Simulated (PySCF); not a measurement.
C₄H₅Si, charge +1, singlet, at a GFN2-xTB geometry (a state made from the parent by changing its charge), with bond 6-2 at 2.0 times its length; TPSS/STO-3G run with PySCF.

PySCF was given this input:
```python
from pyscf import gto, scf, dft

mol = gto.M(
    atom='''
C     0.21717987   -0.91449073   -0.59601318
C    -0.92228953   -1.40677613   -0.29209703
C    -1.35098049    0.04650264   -0.27540255
C    -0.59871483    1.03462980    0.25880565
Si    1.21657692    0.45676044    0.37111986
H    -2.21274597   -3.10890803   -0.33745753
H    -2.30619325    0.20480184   -0.76405178
H    -0.96352149    2.05258159    0.23580787
H     2.06567927    1.22453648   -0.52124723
H     1.66830616   -0.17791733    1.59683304
''',
    basis='sto-3g',
    charge=1,
    verbose=4,
)

mf = dft.RKS(mol)
mf.xc = 'tpss'
mf.diis = False
mf.damp = 0.6
mf.diis_start_cycle = 200
mf.max_cycle = 150
mf.kernel()
mf.analyze()
```

The log (banner, timings and long lists left out):

```
PySCF version 2.14.0

[INPUT] verbose = 4
[INPUT] num. atoms = 10
[INPUT] num. electrons = 42
[INPUT] charge = 1
[INPUT] spin (= nelec alpha-beta = 2S) = 0
[INPUT] symmetry False subgroup None
[INPUT] Mole.unit = angstrom
[INPUT] Symbol           X                Y                Z      unit          X                Y                Z       unit  Magmom
[...]
nuclear repulsion = 188.868962826075
number of shells = 22
number of NR pGTOs = 102
number of NR cGTOs = 34
basis = sto-3g
ecp = {}

******** <class 'pyscf.dft.rks.RKS'> ********
method = RKS
initial guess = minao
damping factor = 0.6
level_shift factor = 0
DIIS disabled
SCF conv_tol = 1e-09
SCF conv_tol_grad = None
SCF max_cycles = 150
direct_scf = True
direct_scf_tol = 1e-13
XC library pyscf.dft.libxc version 7.1.2
    S. Lehtola, C. Steigemann, M. J. T. Oliveira, and M. A. L. Marques,  SoftwareX 7, 1–5 (2018)
XC functionals = tpss
    J. Tao, J. P. Perdew, V. N. Staroverov, and G. E. Scuseria,  Phys. Rev. Lett. 91, 146401 (2003)
    J. P. Perdew, J. Tao, V. N. Staroverov, and G. E. Scuseria,  J. Chem. Phys. 120, 6898 (2004)
    J. Tao, J. P. Perdew, V. N. Staroverov, and G. E. Scuseria,  Phys. Rev. Lett. 91, 146401 (2003)
    J. P. Perdew, J. Tao, V. N. Staroverov, and G. E. Scuseria,  J. Chem. Phys. 120, 6898 (2004)
radial grids:
    Treutler-Ahlrichs [JCP 102, 346 (1995); DOI:10.1063/1.469408] (M4) radial grids

becke partition: Becke, JCP 88, 2547 (1988); DOI:10.1063/1.454033
pruning grids: <function nwchem_prune>
grids dens level: 3
symmetrized grids: False
atomic radii adjust function: <function treutler_atomic_radii_adjust>
small_rho_cutoff = 0
Set gradient conv threshold to 3.16228e-05
Initial guess from minao.
tot grids = 124696
init E= -439.849943743348
[...]
cycle= 1 E= -439.138370077887  delta_E= 0.712  |g|= 0.337  |ddm|= 4.23
[...]
cycle= 2 E= -439.165696379863  delta_E= -0.0273  |g|= 0.265  |ddm|= 1.08
[...]
cycle= 3 E= -439.164575925896  delta_E= 0.00112  |g|= 0.243  |ddm|= 0.973
[...]
cycle= 4 E= -439.156986940529  delta_E= 0.00759  |g|= 0.303  |ddm|= 1.03
[...]
cycle= 5 E= -439.150891016758  delta_E= 0.0061  |g|= 0.298  |ddm|=  1.1
[...]
cycle= 6 E= -439.141756250337  delta_E= 0.00913  |g|= 0.358  |ddm|= 1.17
[...]
cycle= 7 E= -439.136847915911  delta_E= 0.00491  |g|= 0.342  |ddm|= 1.24
[...]
cycle= 8 E= -439.129996949368  delta_E= 0.00685  |g|= 0.397  |ddm|= 1.29
[...]
cycle= 9 E= -439.127038783123  delta_E= 0.00296  |g|= 0.37  |ddm|= 1.34
[...]
cycle= 10 E= -439.122808065505  delta_E= 0.00423  |g|= 0.42  |ddm|= 1.36
[...]
cycle= 11 E= -439.121336752599  delta_E= 0.00147  |g|= 0.387  |ddm|= 1.38
[...]
cycle= 12 E= -439.118820513849  delta_E= 0.00252  |g|= 0.433  |ddm|=  1.4
[...]
cycle= 13 E= -439.118256080502  delta_E= 0.000564  |g|= 0.396  |ddm|= 1.41
[...]
cycle= 14 E= -439.116692578762  delta_E= 0.00156  |g|= 0.44  |ddm|= 1.42
[...]
cycle= 15 E= -439.116635330646  delta_E= 5.72e-05  |g|=  0.4  |ddm|= 1.42
[...]
cycle= 16 E= -439.115579221287  delta_E= 0.00106  |g|= 0.443  |ddm|= 1.43
[...]
cycle= 17 E= -439.115794009211  delta_E= -0.000215  |g|= 0.403  |ddm|= 1.43
[...]
cycle= 18 E= -439.115003428026  delta_E= 0.000791  |g|= 0.445  |ddm|= 1.43
[...]
cycle= 19 E= -439.115360829207  delta_E= -0.000357  |g|= 0.404  |ddm|= 1.43
[...]
cycle= 20 E= -439.114707671566  delta_E= 0.000653  |g|= 0.446  |ddm|= 1.43
[...]
cycle= 21 E= -439.115138885374  delta_E= -0.000431  |g|= 0.405  |ddm|= 1.43
[...]
cycle= 22 E= -439.114556357529  delta_E= 0.000583  |g|= 0.446  |ddm|= 1.43
[...]
cycle= 23 E= -439.115025500264  delta_E= -0.000469  |g|= 0.405  |ddm|= 1.43
[...]
cycle= 24 E= -439.114479122345  delta_E= 0.000546  |g|= 0.447  |ddm|= 1.43
[...]
cycle= 25 E= -439.114967675103  delta_E= -0.000489  |g|= 0.405  |ddm|= 1.44
[...]
cycle= 26 E= -439.114439753982  delta_E= 0.000528  |g|= 0.447  |ddm|= 1.44
[...]
cycle= 27 E= -439.114938216007  delta_E= -0.000498  |g|= 0.405  |ddm|= 1.44
[...]
cycle= 28 E= -439.114419704272  delta_E= 0.000519  |g|= 0.447  |ddm|= 1.44
[...]
[...]
cycle= 116 E= -439.114398930399  delta_E= 0.000509  |g|= 0.447  |ddm|= 1.44
[...]
cycle= 117 E= -439.114907683359  delta_E= -0.000509  |g|= 0.405  |ddm|= 1.44
[...]
cycle= 118 E= -439.114398930399  delta_E= 0.000509  |g|= 0.447  |ddm|= 1.44
[...]
cycle= 119 E= -439.114907683359  delta_E= -0.000509  |g|= 0.405  |ddm|= 1.44
[...]
cycle= 120 E= -439.114398930399  delta_E= 0.000509  |g|= 0.447  |ddm|= 1.44
[...]
cycle= 121 E= -439.11490768336  delta_E= -0.000509  |g|= 0.405  |ddm|= 1.44
[...]
cycle= 122 E= -439.114398930399  delta_E= 0.000509  |g|= 0.447  |ddm|= 1.44
[...]
cycle= 123 E= -439.11490768336  delta_E= -0.000509  |g|= 0.405  |ddm|= 1.44
[...]
cycle= 124 E= -439.114398930399  delta_E= 0.000509  |g|= 0.447  |ddm|= 1.44
[...]
cycle= 125 E= -439.114907683359  delta_E= -0.000509  |g|= 0.405  |ddm|= 1.44
[...]
cycle= 126 E= -439.114398930399  delta_E= 0.000509  |g|= 0.447  |ddm|= 1.44
[...]
cycle= 127 E= -439.114907683359  delta_E= -0.000509  |g|= 0.405  |ddm|= 1.44
[...]
cycle= 128 E= -439.114398930399  delta_E= 0.000509  |g|= 0.447  |ddm|= 1.44
[...]
cycle= 129 E= -439.114907683359  delta_E= -0.000509  |g|= 0.405  |ddm|= 1.44
[...]
cycle= 130 E= -439.1143989304  delta_E= 0.000509  |g|= 0.447  |ddm|= 1.44
[...]
cycle= 131 E= -439.114907683359  delta_E= -0.000509  |g|= 0.405  |ddm|= 1.44
[...]
cycle= 132 E= -439.114398930399  delta_E= 0.000509  |g|= 0.447  |ddm|= 1.44
[...]
cycle= 133 E= -439.114907683359  delta_E= -0.000509  |g|= 0.405  |ddm|= 1.44
[...]
cycle= 134 E= -439.114398930399  delta_E= 0.000509  |g|= 0.447  |ddm|= 1.44
[...]
cycle= 135 E= -439.114907683359  delta_E= -0.000509  |g|= 0.405  |ddm|= 1.44
[...]
cycle= 136 E= -439.1143989304  delta_E= 0.000509  |g|= 0.447  |ddm|= 1.44
[...]
cycle= 137 E= -439.114907683359  delta_E= -0.000509  |g|= 0.405  |ddm|= 1.44
[...]
cycle= 138 E= -439.114398930399  delta_E= 0.000509  |g|= 0.447  |ddm|= 1.44
[...]
cycle= 139 E= -439.114907683359  delta_E= -0.000509  |g|= 0.405  |ddm|= 1.44
[...]
cycle= 140 E= -439.114398930399  delta_E= 0.000509  |g|= 0.447  |ddm|= 1.44
[...]
cycle= 141 E= -439.11490768336  delta_E= -0.000509  |g|= 0.405  |ddm|= 1.44
[...]
cycle= 142 E= -439.114398930399  delta_E= 0.000509  |g|= 0.447  |ddm|= 1.44
[...]
cycle= 143 E= -439.114907683359  delta_E= -0.000509  |g|= 0.405  |ddm|= 1.44
[...]
cycle= 144 E= -439.114398930399  delta_E= 0.000509  |g|= 0.447  |ddm|= 1.44
[...]
cycle= 145 E= -439.114907683359  delta_E= -0.000509  |g|= 0.405  |ddm|= 1.44
[...]
cycle= 146 E= -439.114398930399  delta_E= 0.000509  |g|= 0.447  |ddm|= 1.44
[...]
cycle= 147 E= -439.114907683359  delta_E= -0.000509  |g|= 0.405  |ddm|= 1.44
[...]
cycle= 148 E= -439.114398930399  delta_E= 0.000509  |g|= 0.447  |ddm|= 1.44
[...]
cycle= 149 E= -439.114907683359  delta_E= -0.000509  |g|= 0.405  |ddm|= 1.44
[...]
cycle= 150 E= -439.114398930399  delta_E= 0.000509  |g|= 0.447  |ddm|= 1.44
SCF not converged.
SCF energy = -439.114398930399
**** SCF Summaries ****
Total Energy =                        -439.114398930399148
Nuclear Repulsion Energy =             188.868962826075204
One-electron Energy =                 -966.705704856388024
Two-electron Energy =                  338.722343099913701
Two-electron Coulomb Energy =          382.692394108310054
DFT Exchange-Correlation Energy =      -43.970051008396332
HOMO-LUMO gap [eV] =                     1.645876680428814
**** MO energy ****
[...]
 ** Mulliken pop on meta-lowdin orthogonal AOs  **
 ** Mulliken pop  **
[...]
 ** Mulliken atomic charges  **
charge of    0C =     -0.25487
charge of    1C =      0.48487
charge of    2C =      0.06484
charge of    3C =      0.05075
charge of    4Si =      0.68209
charge of    5H =     -0.14585
charge of    6H =      0.10615
charge of    7H =      0.07911
charge of    8H =     -0.03267
charge of    9H =     -0.03442

WARN: System has nonzero charge 1; the dipole moment is origin-dependent.
Location of origin: [0. 0. 0.]

Dipole moment(X, Y, Z, Debye): -0.52759,  2.09674,  1.07522
```

The run did not converge; its last values are not results.
